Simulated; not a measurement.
# Ligand exchange: InH2Cl + Sn(CH3)(NH2) → InH2(NH2) + Sn(CH3)Cl

Species: InH2Cl `[Cl][InH2]`, singlet; Sn(CH3)(NH2), singlet; InH2(NH2), singlet; Sn(CH3)Cl, singlet. The partners trade Cl for NH2: In–Cl and Sn–NH2 bonds give way to In–NH2 and Sn–Cl.

Shapes, held fixed at every level: PBE0-D4/def2-TZVP. Flexible molecules stand in one conformer, not always the lowest. Programs: an electronic-structure code. The zero-point and thermal change to 298 K, harmonic and unscaled (PBE0-D4/def2-TZVP), is -0.8 kJ/mol.

```tsv
level	kind	ΔH(298 K) (kJ/mol)	less CCSD(T)/def2-TZVPP	core time (sum over the molecules)
HF/def2-SVP	Hartree–Fock	+24.0	+4.2	–
PBE-D4/def2-TZVPP	GGA	+16.1	-3.7	14 s
PBE0-D4/def2-TZVPP	global hybrid	+17.6	-2.2	14 s
wB97M-V/def2-TZVPP	range-separated hybrid	+17.8	-2.0	55 s
wB97X-V/def2-TZVPP	range-separated hybrid	+17.8	-2.0	42 s
B2PLYP/def2-TZVPP	double hybrid	+18.0	-1.8	27 s
CCSD(T)/def2-TZVPP	coupled cluster or CI	+19.8	0.0	3.2 min
```

The highest level, CCSD(T)/def2-TZVPP, gives ΔH(298 K) = +19.8 kJ/mol; the levels span +16.1 to +24.0. The column of differences is taken from that level and isn't an error. No measured value is set beside it here. For atoms past krypton def2 sets carry core potentials with scalar relativity. Outer-core shells of In, Sn are correlated, in sets that cover them unevenly. Core time is wall time times threads, on shared x86 and Arm servers, and rough.

Timing: 32 timed runs behind this (inputs of 4 to 8 atoms) took 0.4 to 75 s of wall time each (median 2.6 s), on 2 to 4 threads of Arm Neoverse V1 or Arm Neoverse V2 (where recorded). For example: CCSD(T)/def2-SVP single point (4 runs), 0.4 to 2.8 s each; PBE0-D4/def2-TZVP vibrational analysis (4 runs), 5.5 to 75 s each. This isn't a like-for-like benchmark. Some hosts were shared, and the program was a development build.
